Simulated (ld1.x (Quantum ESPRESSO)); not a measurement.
## P: PAW pseudisation with PBE, scalar-relativistic reference atom.

phosphorus, PAW, made with ld1.x (Quantum ESPRESSO) 7.5 (PBE, scalar-relativistic). Core [Ne], reference 3s2 3p2.5 (charge +0.5). Waves: 3s (bound): rcut 1.40, rcutus 1.50 bohr; 3s channel at 0.5 Ry: rcut 1.40, rcutus 1.50 bohr; 3p (bound): rcut 1.25, rcutus 1.55 bohr; 3p channel at 3 Ry: rcut 1.25, rcutus 1.55 bohr; 3d channel at 0.35 Ry: rcut 1.70, rcutus 1.85 bohr; 3d channel at 2.15 Ry: rcut 1.70, rcutus 1.85 bohr. Local part: all-electron potential smoothed inside 1.25 bohr (lloc = -1). Core correction: a·sin(br)/r model core, default radius (ld1.x builds one for every PAW set, though the input has nlcc=.false.). Augmentation charge: BG, radius 1.30 bohr.

Is a potential produced?

No. ld1.x (Quantum ESPRESSO) 7.5 stopped with "new_paw_hamiltonian: negative rho": the spherical valence density built from the smooth waves and the augmentation charge turned negative at some radius.

Time and hardware: the calculation behind this lasted 1.1 s of wall time on one thread (processor not recorded).
